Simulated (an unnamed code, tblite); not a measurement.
Series W(S)2X2: gap (eV) at several levels, gas phase, relaxed structures; the unnamed code, xTB through tblite. Core potentials for W in the def2 sets, no spin–orbit coupling. Names give formal oxidation states. The structures are stationary points that may keep the symmetry of their start. Remarks come from the PBE and PBE0 runs and from stability tests at other levels; not every state was tested.

| species | state | geometry | GFN2-xTB | PBE-D4/def2-TZVP | r2SCAN-D4/def2-TZVP | PBE0-D4/def2-SVP | PBE0-D4/def2-TZVP | remarks |
| --- | --- | --- | --- | --- | --- | --- | --- | --- |
| WS2F2 | singlet | PBE-D4/def2-SVP | 1.90 | 2.63 | 2.90 | 4.40 | 4.39 | – |
| WS2(OH)2 (WS2O2H2) | singlet | r2SCAN-D4/def2-SVP | 2.22 | 2.77 | 3.06 | 4.57 | 4.54 | – |
| WS2(NH2)2 (WS2N2H4) | singlet | PBE-D4/def2-SVP | 1.99 | 2.70 | 2.99 | 4.47 | 4.46 | – |
| WS2(SMe)2 (C2H6S4W) | singlet | PBE-D4/def2-SVP | 1.62 | 2.44 | 2.69 | 4.14 | 4.11 | restricted SCF unstable in HF |
| WS2(OMe)2 (C2H6O2S2W) | singlet | PBE-D4/def2-SVP | 2.25 | 2.69 | 2.96 | 4.45 | 4.40 | – |
| WS2(NMe2)2 (C4H12N2S2W) | singlet | PBE-D4/def2-SVP | 1.81 | 2.29 | 2.54 | 4.08 | 4.06 | – |

**Question.** Estimate the column for GFN1-xTB.

**Answer.** WS2F2 2.92; WS2(OH)2 (WS2O2H2) 3.16; WS2(NH2)2 (WS2N2H4) 2.82; WS2(SMe)2 (C2H6S4W) 2.61; WS2(OMe)2 (C2H6O2S2W) 3.04; WS2(NMe2)2 (C4H12N2S2W) 2.51.

Over the 6 species that have every level, the mean is 2.84 at GFN1-xTB, 1.97 at GFN2-xTB, 2.58 at PBE-D4/def2-TZVP, 2.86 at r2SCAN-D4/def2-TZVP, 4.35 at PBE0-D4/def2-SVP, 4.33 at PBE0-D4/def2-TZVP. Orbital gaps grow with the share of exact exchange and aren't one observable across functionals.

Cost: r2SCAN-D4/def2-SVP relaxation in the unnamed code (7 atoms), 95 s on 4 threads. Each time covers all that its run computed. The hosts were shared, so the times are rough. The unnamed code was a development build.
